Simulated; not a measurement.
Consider the substitution at a C–B bond: `C[B]([InH2])CF` + `C=C(N)O` → `C=C(N)OCF` + `C[BH][InH2]`.

Program: an electronic-structure code. Geometries: PBE0-D4/def2-TZVP. ΔE: electronic, gas phase. CCSD(T)/CBS is the MP2 limit (def2-TZVPP, def2-QZVPP) plus CCSD(T) − MP2 in def2-TZVPP, frozen cores. Functionals use def2-TZVPP. B3LYP here is the variant with VWN-RPA as its local correlation; programs differ in this. Elements past krypton have def2 core potentials. For In outer-core shells are correlated without core-valence functions, which leaves a few kJ/mol of doubt a bond. Each species was taken in one conformer, which may not be the lowest.

`C[B]([InH2])CF`:

```xyz
12

C     1.598    0.544    0.365
B     0.152    0.041    0.067
In   -0.598   -1.252   -1.627
C    -1.016    0.478    0.998
F    -2.270    0.007    0.578
H     1.834    1.301   -0.398
H     2.356   -0.232    0.235
H     1.736    1.015    1.343
H    -1.119   -0.604   -3.150
H    -0.736   -2.976   -1.503
H    -0.852    0.105    2.020
H    -1.085    1.572    1.072
```

`C=C(N)O`:

Cartesian coordinates in Å:
```
C -0.348 0.680 0.925
C 0.086 0.048 -0.172
N -0.429 -1.115 -0.698
O 1.085 0.501 -0.968
H -1.134 0.259 1.534
H 0.054 1.644 1.206
H 0.250 -1.678 -1.186
H -1.006 -1.643 -0.066
H 1.441 1.303 -0.576
```

`C=C(N)OCF`:

Cartesian coordinates in Å:
```
C 1.593 -0.697 0.360
C 0.598 0.144 0.105
N 0.165 1.197 0.898
O -0.147 0.019 -1.044
C -1.473 -0.337 -0.875
F -1.580 -1.688 -0.662
H 1.741 -1.560 -0.272
H 2.256 -0.537 1.198
H 0.030 2.058 0.386
H 0.721 1.336 1.727
H -1.919 0.167 -0.013
H -1.985 -0.101 -1.809
```

`C[BH][InH2]`:

Cartesian coordinates in Å:
```
C -1.060 -0.127 -1.060
B -0.370 0.544 0.160
In 1.448 -0.225 1.236
H -2.143 0.026 -1.088
H -0.671 0.448 -1.920
H -0.831 -1.175 -1.255
H -0.816 1.602 0.519
H 1.366 -1.213 2.662
H 3.078 0.120 0.746
```

```csv
level,ΔE (kJ/mol),difference from CCSD(T)/CBS
revPBE-D4,72.8,0.1
r2SCAN0-D4,75.1,2.4
BLYP,68.8,-3.9
r2SCAN,75.6,2.9
PBE0,74.6,1.9
B3LYP,69.7,-3.0
r2SCANh,75.5,2.8
HF/def2-SVP,55.6,-17.1
CCSD/def2-SVP,58.0,-14.7
SCS-MP2/def2-QZVPP,69.8,-2.9
CCSD(T)/CBS,72.7,0
```

Largest T1 diagnostic among the species: 0.014.

In def2-TZVPP, CCSD(T) changes the Hartree–Fock value by +7.5 kJ/mol (the triples alone add −0.1 kJ/mol) and MP2 changes it by +13.1 kJ/mol. Leaving LDA and LC-ωPBE aside and taking each functional with its dispersion term where it has one, the values, not all of them listed here, spread over 7.6 kJ/mol, from ωB97X-V to B97M-V.

CCSD(T)/CBS has its own doubt, a few kJ/mol and more with outer-core shells, so smaller differences from it don't rank the levels.

Wall times of runs on species here (9 to 12 atoms): revPBE-D4/def2-TZVPP single point (4 runs), 1.9 to 3.3 s each; LC-wPBE/def2-TZVPP single point (4 runs), 2.4 to 3.7 s each; r2SCAN0-D4/def2-TZVPP single point (4 runs), 4 to 7.5 s each; B97M-V/def2-TZVPP single point (4 runs), 9 to 14 s each; PBE0-D4/def2-TZVP relaxation (4 runs), 37 to 66 s each; PBE0-D4/def2-TZVP vibrational analysis (4 runs), 99 s to 3.6 min each. They ran on 2 to 4 threads of various Arm Neoverse and Intel Xeon processors. The hosts were shared, and the program was a development build.
